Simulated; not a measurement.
Au(CO)(OMe) (C2H3AuO2) was relaxed with r2SCAN-D4 (def2-SVP) in these states: charge +1 doublet, neutral singlet. The geometries follow in no particular order.

In the def2 sets Au takes a core potential; there is no spin–orbit coupling.

A:

```xyz
8

Au    1.260    0.157   -0.262
C     2.611    1.193   -1.027
O     3.377    1.886   -1.520
O    -0.116   -0.938    0.536
C    -1.483   -0.628    0.556
H    -1.709    0.297    1.123
H    -2.022   -1.456    1.051
H    -1.918   -0.511   -0.457
```

B:

```xyz
8

Au   -0.571   -0.865    0.859
C    -1.600   -2.385    1.371
O    -2.212   -3.285    1.663
O     0.528    0.770    0.377
C     0.857    1.280   -0.845
H     1.970    1.393   -0.864
H     0.555    2.357   -0.843
H     0.473    0.734   -1.718
```

**Question.** Judge from the bond lengths which geometry belongs to which state (an estimate).

**Answer.** A is the neutral singlet (Au1–O4 1.931 Å, Au1–C2 1.866 Å, O4–C5 1.401 Å); B is the charge +1 doublet (Au1–O4 2.028 Å, Au1–C2 1.906 Å, O4–C5 1.364 Å).

Run times: of two timed runs behind this (r2SCAN-D4/def2-SVP relaxation; inputs of 8 atoms), the shorter took 17 s of wall time and the longer 84 s, on 4 threads of Arm Neoverse V1. The hosts were shared with other jobs. The program was a development build.
